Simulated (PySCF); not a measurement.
Geometry:
| atom | x (Å) | y (Å) | z (Å) |
| --- | --- | --- | --- |
| Cu1 | 0.016 | 0.013 | -1.433 |
| N2 | 0.014 | 0.005 | 0.408 |
| C3 | 0.014 | -0.002 | 1.563 |
| C4 | 0.012 | -0.012 | 3.009 |
| H5 | 1.018 | 0.224 | 3.386 |
| H6 | -0.285 | -1.005 | 3.375 |
| H7 | -0.698 | 0.737 | 3.387 |
| N8 | 0.020 | 0.009 | -3.238 |
| C9 | 0.011 | -0.010 | -4.425 |
| S10 | 0.001 | -0.035 | -6.026 |

Computational details: geometry from PBE0-D3(BJ)/def2-SVP, B3LYP/pcSseg-1 (pcSseg-2 on Cu) with gauge-including orbitals, in PySCF (single conformer, isolated molecule, non-relativistic Hamiltonian, rapidly exchanging positions averaged).

References, each an isolated molecule treated in the same way: TMS for ¹³C (σ = 179.24 ppm) and ¹H (σ = 31.38 ppm); NH3 for ¹⁵N (σ = 263.54 ppm); CS2 for ³³S (σ = 485.41 ppm).

```json
{"atoms": "H5/H6/H7", "nucleus": "¹H", "count": "3", "δ (ppm)": "2.22"}
{"atoms": "S10", "nucleus": "³³S", "count": "1", "δ (ppm)": "-268"}
{"atoms": "C4", "nucleus": "¹³C", "count": "1", "δ (ppm)": "0.9"}
{"atoms": "C9", "nucleus": "¹³C", "count": "1", "δ (ppm)": "148.8"}
{"atoms": "N8", "nucleus": "¹⁵N", "count": "1", "δ (ppm)": "?"}
{"atoms": "C3", "nucleus": "¹³C", "count": "1", "δ (ppm)": "115.8"}
{"atoms": "N2", "nucleus": "¹⁵N", "count": "1", "δ (ppm)": "?"}
```

Q: Fill in the missing shifts.

A: 
- N2: 229.8 ppm, nitrogen bonded to C, Cu
- N8: 143.5 ppm, nitrogen bonded to C, Cu

Shifts are as computed, not scaled to solution data. Of 1211 compounds with measured shifts, 218 miss one by over three times the rms of a fit or turn the order of signals round; such compounds aren't used in these exercises. Experimental scales use liquid or dissolved standards, which lie at an offset from isolated NH3 (liquid NH3: subtract about 20 ppm). Unscaled 15N shifts of sp2 nitrogen come out 20 to 40 ppm too high even then.

Run time: the B3LYP/pcSseg-1 Cu:pcSseg-2 NMR shielding run behind this (10 atoms in its input) took 20 s of wall time on one thread of Intel Xeon 6975P-C, with a peak memory of 1 GiB. The host was shared with other jobs, which can slow a run.
